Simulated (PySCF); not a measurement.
**`C[C@@H]1CS[C@H](F)C1`: 4 charge schemes on one density**

C5H9FS.
Structure used (GFN2-xTB), in Å, numbered top down from 1:
```xyz
16
C5H9FS angstrom
C     -1.3997   -0.6616   -0.5936
C     -0.5808   -0.1064    0.5675
C     -0.4300    1.4068    0.4646
S      0.9551    1.7228   -0.6889
C      1.6174    0.0287   -0.5446
F      1.4573   -0.6486   -1.7283
C      0.8495   -0.6544    0.5769
H     -2.4161   -0.2761   -0.5547
H     -1.4401   -1.7470   -0.5446
H     -0.9608   -0.3773   -1.5462
H     -1.0781   -0.3573    1.5102
H     -0.1660    1.8543    1.4234
H     -1.3176    1.8946    0.0686
H      2.6970    0.0819   -0.3763
H      0.8715   -1.7344    0.4291
H      1.3336   -0.4171    1.5254
```

Density: PBE0/pcSseg-1 (PySCF); schemes: Mulliken, IAO, Hirshfeld and ESP-fitted. The structure is a single GFN2-xTB conformer in the gas phase; no vibrational or solvent corrections.

Question: Atoms with like bonding are taken together and averaged. Do the Mulliken, IAO, Hirshfeld and ESP-fitted schemes agree on where the charge is lowest?

Answer: The schemes don't all agree: Mulliken C2 (-0.377); IAO C1 (-0.425); Hirshfeld C1 (-0.125); ESP-fitted C7 (-0.516).

Question: At which atom do the 4 schemes differ most?

Answer: At C2: from -0.377 (Mulliken) to +0.263 e (ESP-fitted), 0.640 e apart.

Question: Give the atomic charges in each scheme.

Answer: In e; atoms taken as equivalent share a row and are averaged (×n: the atom named and its like, n in all):

| atom | environment | Mulliken | IAO | Hirshfeld | ESP-fitted |
| --- | --- | --- | --- | --- | --- |
| C1 | methyl carbon | -0.195 | -0.425 | -0.125 | -0.440 |
| C2 | sp3 CH carbon | -0.377 | -0.099 | -0.021 | +0.263 |
| C3 | sp3 carbon bound to sulfur | -0.251 | -0.340 | -0.072 | -0.231 |
| S4 | sulfide sulfur | +0.004 | +0.048 | -0.020 | -0.228 |
| C5 | sp3 C–F carbon | +0.075 | +0.086 | +0.057 | +0.294 |
| F6 | alkyl fluorine | -0.314 | -0.321 | -0.112 | -0.228 |
| C7 | ring CH2 carbon | -0.160 | -0.282 | -0.080 | -0.516 |
| H8/H9/H10 | methyl hydrogen | +0.120 | +0.144 | +0.037 | +0.122 |
| H11 | methine hydrogen | +0.127 | +0.139 | +0.043 | +0.026 |
| H12 | methylene hydrogen | +0.156 | +0.148 | +0.037 | +0.102 |
| H13 | methylene hydrogen | +0.157 | +0.157 | +0.046 | +0.165 |
| H14 | methine hydrogen | +0.140 | +0.154 | +0.043 | +0.088 |
| H15 | methylene hydrogen | +0.143 | +0.155 | +0.048 | +0.180 |
| H16 | methylene hydrogen | +0.132 | +0.146 | +0.047 | +0.160 |

Mean size of the charges over all atoms: ESP-fitted 0.205 e, IAO 0.183 e, Mulliken 0.162 e, Hirshfeld 0.054 e. Each set sums to the total charge, 0, to within 0.001 e. The Mulliken scheme counts on each atom the diagonal of the density matrix times the overlap matrix over that atom's basis functions. The IAO scheme projects the occupied orbitals on a minimal set of polarised atomic orbitals and counts the electrons in each atom's part of it.

Some averages cover members that differ in this geometry: H8/H9/H10, ESP-fitted +0.096 to +0.136 e.

Question: Sum the charges by element, for elements with more than one atom.

Answer: 
| element | atoms | Mulliken | IAO | Hirshfeld | ESP-fitted |
| --- | --- | --- | --- | --- | --- |
| C | 5 | -0.907 | -1.060 | -0.242 | -0.631 |
| H | 9 | +1.216 | +1.333 | +0.374 | +1.086 |

Question: How many electrons does the ESP-fitted scheme count on F6?

Answer: Z − q = 9 − (-0.228) = 9.228.

Run time: the PBE0/pcSseg-1 NMR shielding run behind this (16 atoms in its input) took 76 s (wall time) on one thread (processor not recorded).
